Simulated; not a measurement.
Species: C₃H₅N, charge 0, singlet. C3H5N (SMILES [C-]#[N+]CC).
B3LYP-D3(BJ)/def2-TZVP minimum from the program:
```
C
H 1 1.0915
H 1 1.0915 2 107.51
N 1 1.4250 2 107.93 3 -116.18
C 4 1.1649 3 150.25 1 -177.39
C 1 1.5245 2 110.81 3 121.22
H 6 1.0897 1 110.68 2 60.22
H 6 1.0897 7 108.47 1 -121.61
H 6 1.0905 7 108.67 8 -117.97
```
Charge 0, spin multiplicity 1.

Wanted: enthalpy of formation at 298 K (by atomisation, with harmonic B3LYP-D3(BJ) thermal terms and the atoms' measured values of the G2/97 table; no spin-orbit terms), in kJ/mol. Open shells are spin-unrestricted; no spin-orbit coupling. CBS(X,Y): correlation extrapolated as X^-3, Hartree-Fock from the larger set (Q,5: extrapolated as (X+1)exp(-9√X)). A bracket is a step between two methods taken in the basis named. The functionals are non-relativistic, so their misses hold any scalar relativity. Double hybrids freeze cores in their MP2 part. 'core' is core correlation in cc-pwCVTZ, 'X2C' scalar relativity in cc-pVTZ-DK, both at CCSD(T). Where a partner has so few electrons that a lower coupled-cluster level is exact, that level stands in.

Measured: 33.9 kcal/mol, 141.7 kJ/mol (CRC Handbook, as tabulated in the package chemicals); atomic spin-orbit terms, which the calculations lack, would raise the computed values.

Problem. What does PBE/def2-TZVPD give here, and how do the other levels compare?

Solution. PBE gives 58.4 kJ/mol, 83.3 kJ/mol below it. Errors of the others: r2SCAN/def2-TZVPD 24.5; B3LYP/def2-TZVPD 18.8; PBE0/def2-TZVPD -2.2; wB97M-V/def2-TZVPD -5.2; B2PLYP/def2-TZVPD 42.1; CCSD(T)/CBS(cc-pVQZ,cc-pV5Z) + core + X2C 9.5; CCSD(T)/CBS(cc-pVQZ,cc-pV5Z) + [CCSDT(Q) - CCSD(T)]/cc-pVDZ + core + X2C 6.4 kJ/mol. Nearer than PBE: r2SCAN/def2-TZVPD, B3LYP/def2-TZVPD, PBE0/def2-TZVPD, wB97M-V/def2-TZVPD, B2PLYP/def2-TZVPD, CCSD(T)/CBS(cc-pVQZ,cc-pV5Z) + core + X2C, CCSD(T)/CBS(cc-pVQZ,cc-pV5Z) + [CCSDT(Q) - CCSD(T)]/cc-pVDZ + core + X2C.
